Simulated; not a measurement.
Values are calculated unless marked as measured or tabulated.
All-electron atom: the rutherfordium ion Rf+ in [Rn] 5f14 6d1 7s2. Code: a radial shooting solver on a logarithmic mesh with Libxc functionals. Model: scalar-relativistic Kohn-Sham, r2SCAN, spin-polarised, spherical densities, finite nucleus; open shells are filled with parallel spins first (spin-orbit coupling, left out, can overturn this in heavy ions); meta-GGA in the generalised Kohn-Sham scheme; Fermi nuclear charge, rms radius 5.95 fm (estimated from 0.836 A^(1/3) + 0.57 fm); hard spherical wall at 12 bohr.

Unscreened Slater integrals over Kohn-Sham orbitals (cm^-1). They are taken over the spin-up orbitals. Empty in this configuration: 7p.

| integral | value |
|---|---|
| F0(6d,6d) | 82230 |
| F2(6d,6d) | 42408 |
| F4(6d,6d) | 27749 |
| F0(6d,7s) | 71469 |
| G2(6d,7s) | 28764 |
| F0(6d,5f) | 105150 |
| F2(6d,5f) | 29015 |
| F4(6d,5f) | 14272 |
| G1(6d,5f) | 13058 |
| G3(6d,5f) | 10267 |
| G5(6d,5f) | 7864.0 |
| F0(6d,6p) | 98902 |
| F2(6d,6p) | 44455 |
| G1(6d,6p) | 47411 |
| G3(6d,6p) | 29427 |
| F0(6d,7p) | 56604 |
| F2(6d,7p) | 22408 |
| G1(6d,7p) | 15441 |
| G3(6d,7p) | 11255 |
| F0(7s,7s) | 65498 |
| F0(7s,5f) | 83296 |
| G3(7s,5f) | 3984.7 |
| F0(7s,6p) | 79847 |
| G1(7s,6p) | 8833.6 |
| F0(7s,7p) | 54076 |
| G1(7s,7p) | 29192 |
| F0(5f,5f) | 212670 |
| F2(5f,5f) | 105890 |
| F4(5f,5f) | 69461 |
| F6(5f,5f) | 51152 |
| F0(5f,6p) | 157430 |
| F2(5f,6p) | 65628 |
| G2(5f,6p) | 38408 |
| G4(5f,6p) | 28944 |
| F0(5f,7p) | 62243 |
| F2(5f,7p) | 8869.6 |
| G2(5f,7p) | 2280.7 |
| G4(5f,7p) | 2021.5 |
| F0(6p,6p) | 135840 |
| F2(6p,6p) | 74124 |
| F0(6p,7p) | 60403 |
| F2(6p,7p) | 13921 |
| G0(6p,7p) | 2477.1 |
| G2(6p,7p) | 3399.6 |
| F0(7p,7p) | 47859 |
| F2(7p,7p) | 26236 |

Derived for the open shells (J is the average intra-shell exchange parameter used in DFT+U). 6d: Racah B = F2/49 - 5 F4/441 = 550.8 cm^-1, C = 35 F4/441 = 2202 cm^-1, C/B = 4.00, F4/F2 = 0.654, J = (F2 + F4)/14 = 5011 cm^-1.

Run time: the run behind this took 0.39 s of wall time on one thread (processor not recorded).
